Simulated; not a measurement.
The numbers below are computed, except where a source is named.
Species: Ru4+. Configuration: [Kr] 4d4 (the NIST ground configuration).

Code: a radial shooting solver on a logarithmic mesh with Libxc functionals. Model: non-relativistic Kohn-Sham, SCAN, spin-polarised, spherical densities, point nucleus; open shells are filled with parallel spins first (spin-orbit coupling, left out, can overturn this in heavy ions); meta-GGA in the generalised Kohn-Sham scheme; relativity is left out, which matters for an element this heavy.

Energy parts (Ry):
| part | energy |
|---|---|
| total | -8880.80448 |
| kinetic | 8877.10236 |
| electron-nucleus | -20990.09898 |
| Hartree | 3492.39392 |
| exchange-correlation | -260.20178 |

Orbitals (lengths in bohr, moments of r in powers of bohr; r(max) is where P^2 peaks; r(90%) holds 90 % of the orbital's charge):
1s up: occ. 1; eigenvalue (Ry) -1574.943; r(max) 0.02291; <1/r> 43.48; <r> 0.03464; r(90%) 0.0616
1s down: occ. 1; eigenvalue (Ry) -1574.943; r(max) 0.02291; <1/r> 43.48; <r> 0.03464; r(90%) 0.0616
2s up: occ. 1; eigenvalue (Ry) -226.6859; r(max) 0.1275; <1/r> 9.853; <r> 0.1508; r(90%) 0.232
2s down: occ. 1; eigenvalue (Ry) -226.6228; r(max) 0.1275; <1/r> 9.855; <r> 0.1508; r(90%) 0.232
2p up: occ. 3; eigenvalue (Ry) -209.7609; r(max) 0.1004; <1/r> 9.834; <r> 0.1292; r(90%) 0.210
2p down: occ. 3; eigenvalue (Ry) -209.7121; r(max) 0.1004; <1/r> 9.835; <r> 0.1292; r(90%) 0.210
3s up: occ. 1; eigenvalue (Ry) -43.35688; r(max) 0.3721; <1/r> 3.464; <r> 0.4135; r(90%) 0.609
3s down: occ. 1; eigenvalue (Ry) -43.33332; r(max) 0.3723; <1/r> 3.462; <r> 0.4135; r(90%) 0.609
3p up: occ. 3; eigenvalue (Ry) -36.67237; r(max) 0.3595; <1/r> 3.368; <r> 0.4076; r(90%) 0.613
3p down: occ. 3; eigenvalue (Ry) -36.63958; r(max) 0.3597; <1/r> 3.366; <r> 0.4075; r(90%) 0.613
3d up: occ. 5; eigenvalue (Ry) -24.48344; r(max) 0.3017; <1/r> 3.195; <r> 0.3834; r(90%) 0.609
3d down: occ. 5; eigenvalue (Ry) -24.42268; r(max) 0.3020; <1/r> 3.194; <r> 0.3833; r(90%) 0.608
4s up: occ. 1; eigenvalue (Ry) -9.29533; r(max) 0.9390; <1/r> 1.309; <r> 1.034; r(90%) 1.49
4s down: occ. 1; eigenvalue (Ry) -8.96152; r(max) 0.9319; <1/r> 1.319; <r> 1.030; r(90%) 1.49
4p up: occ. 3; eigenvalue (Ry) -7.25483; r(max) 0.9875; <1/r> 1.207; <r> 1.108; r(90%) 1.62
4p down: occ. 3; eigenvalue (Ry) -6.90802; r(max) 0.9798; <1/r> 1.217; <r> 1.103; r(90%) 1.62
4d up: occ. 4; eigenvalue (Ry) -3.98669; r(max) 1.136; <1/r> 0.9705; <r> 1.348; r(90%) 2.05

The highest occupied level is 4d up at -54.242 eV. For comparison, the ionisation energy in NIST's Atomic Spectra Database is 59 eV (theoretical). In exact Kohn-Sham theory the highest level is minus the ionisation energy, but local and semilocal functionals leave it too shallow, through self-interaction and a potential that decays too fast; potentials with the right tail come closer. Virial ratio -V/T = 2.00042. The electron density at the nucleus is 5.955e+04 e/bohr^3.

Empty levels of this run are not shown, since the potential may be unsettled where no density lies.

The calculation behind this needed 0.18 s (wall time) on one thread (processor not recorded).
